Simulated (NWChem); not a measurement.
System: C$_{2}$H$_{6}$Al$_{2}$Cl$_{4}$O$_{2}$; SMILES of its parts C[O][Al]([Cl])[Cl].C[O][Al]([Cl])[Cl]

NWChem input:

```
start job
memory heap 200 mb stack 900 mb global 1100 mb
geometry units angstroms
  Al     1.393798    -0.161847    -0.071244
  Al    -1.391896     0.161600     0.070770
  O      0.142186     1.193958     0.045957
  C      0.308065     2.603609     0.166210
  H      1.231945     2.814660     0.708137
  H      0.358811     3.059412    -0.824197
  H     -0.539589     3.021294     0.712975
  Cl     2.416432    -0.308094     1.677847
  Cl     2.241809    -0.233793    -1.915430
  O     -0.140315    -1.194176    -0.046052
  C     -0.314534    -2.602857    -0.165880
  H     -1.285793    -2.808950    -0.619875
  H      0.477284    -3.013492    -0.795312
  H     -0.270339    -3.069704     0.819685
  Cl    -2.241666     0.232463     1.914593
  Cl    -2.415905     0.309347    -1.677044
end
basis spherical
  * library def2-svp
end
dft
  xc pbe0
  iterations 150
  semidirect filesize 400000000
end
driver
  maxiter 120
end
task dft optimize
```

No frequency run checked for a minimum.

The level has its own optimisation.

What results follow from this input? (PBE0/def2-SVP.) Quantities: r Al–Al (Å); r Al–O (Å); r Al–Cl (Å); r C–O (Å).


- r Al–Al (Å): 2.786
- r Al–O (Å): 1.838
- r Al–Cl (Å): 2.102
- r C–O (Å): 1.424
